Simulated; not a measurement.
Dynamic dipole polarisability and lines of the actinium ion Ac3+, [Rn]. Calculated with a radial shooting solver on a logarithmic mesh with Libxc functionals: scalar-relativistic Kohn-Sham, LDA (Slater exchange, Perdew-Wang correlation), spin-unpolarised, spherical densities, finite nucleus; Fermi nuclear charge, rms radius of each element as measured or else 0.836 A^(1/3) + 0.57 fm. Time-dependent linear response with the Hartree and adiabatic LDA kernel, continuum included through the Sternheimer equations, no spin-orbit coupling, so fine structure and intercombination lines are absent. Lines are the poles of the dipole polarisability below minus the highest occupied eigenvalue, found on a grid refined at the orbital gaps; the lowest seven at most are given, and weak or close lines can be missed. The first line takes the name of the lowest orbital gap if no other gap lies below it; otherwise a line is named after a gap within 0.6 % of it, if that gap stands alone.

photon energy (eV)  alpha (bohr^3)
0                            10.02
0.681                        10.03
3.404                        10.20
6.127                        10.63
8.849                        11.38
11.572                       12.64
14.295                       14.79
17.018                       18.88
19.741                       29.83
22.464                       58.57
25.187                      -72.19
27.910                      -17.81
30.633                      -4.994
33.355                      -18.55
36.078                       29.91
38.801                       9.860

Lines (eV, oscillator strength): 21.103 (58.75 nm, 6p-7s), f = 0.325; 24.010 (51.64 nm, unassigned), f = 5.80; 31.811 (38.97 nm, 6p-8s), f = 0.161; 32.773 (37.83 nm, unassigned), f = 0.627; 35.669 (34.76 nm, 6p-9s), f = 0.0652; 36.126 (34.32 nm, unassigned), f = 0.173; 37.828 (32.78 nm, 6p-9d), f = 0.0746. Higher lines, where found, are left out when the end of the mesh affects them. Those listed give 87 % of the static polarisability (sum of f/w^2). Orbital energy gaps for comparison: 6p-6d 20.384 eV; 6p-7s 21.002 eV; 6p-8s 31.775 eV; 6p-7d 32.220 eV; 6p-9s 35.653 eV. At laser wavelengths: 1550 nm 10.03, 1064 nm 10.04, 780 nm 10.06, 532 nm 10.11, 355 nm 10.21, 266 nm 10.36, 193 nm 10.69 bohr^3.

Timing: the calculation behind this took 13 s of wall time on one thread (processor not recorded).
